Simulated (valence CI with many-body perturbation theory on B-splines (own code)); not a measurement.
No XCVII in brief

Method: configuration interaction combined with many-body perturbation theory (CI+MBPT): four valence electrons over a frozen Dirac-Fock core [He], a basis of 11 s, 11 p, 10 d, 8 f, 5 g, 2 h functions for each j, with the one-electron correlation potential Σ1, the two-electron term Σ2, the three-electron term Σ3, Breit, model QED; selected CI, second order for the rest, scaled by the run's own slope (own B-spline code, finite nucleus).

The last digits are not significant, and no measured levels were compared; by estimate large intervals hold to a few tenths of a per cent, small ones and those within an open d or f shell to about a per cent. Among the levels kept, up to 1000 cm⁻¹ of a level comes from second order outside the variational space, and about a tenth of that is noise between levels of different J, which matters for small intervals.

Levels are named by their leading jj configuration (3d3/2^4 stands for four electrons in 3d with j = 3/2), which in mixed levels can hold well under half, so a name can repeat and another be missing.

Rates and lifetimes use the calculated energies. Strong lines usually hold to 10 to 20 %, long lifetimes can be off by a factor of two.

Problem. What is the ground level?

Solution. (2s^2 2p1/2^2) J=0, composition 67 % 2s2.2p2 3P + 33 % 2s2.2p2 1S.

Problem. Where does the other parity begin?

Solution. At (2s 2p1/2^2 2p3/2) J=2, 7263 eV.

Problem. Among levels below 34770 eV, which E1 lines absorb most strongly from the ground level?

Solution. to (2s^2 2p1/2 3d3/2) J=1 at 0.04845 nm, f = 0.876; to (2s 2p1/2^2 2p3/2) J=1 at 0.1674 nm, f = 0.499; to (2s 2p1/2^2 3p1/2) J=1 at 0.05178 nm, f = 0.281.

Problem. How well does LS coupling describe the low levels?

Solution. Among the lowest 20 levels the leading LS term, summed over configurations, holds 69 % on average. For single configurations the figures are 69 % in LS and 100 % in jj coupling. Terms mix most in the J = 1 level at 7405 eV, where the leading one holds 32 %.

Problem. Name the longest-lived excited levels whose lifetime is computed, and their main decay.

Solution. (2s^2 2p1/2 2p3/2) J=2 at 6753 eV lives 26.2 ps, mostly by E2 to (2s^2 2p1/2^2) J=0; (2s 2p1/2^2 2p3/2) J=2 at 7263 eV lives 12.4 ps, mostly by E1 to (2s^2 2p1/2 2p3/2) J=1.

Time and hardware: the calculation behind this took 1.7 min on one thread of Arm Neoverse V1. The host was shared with other jobs.
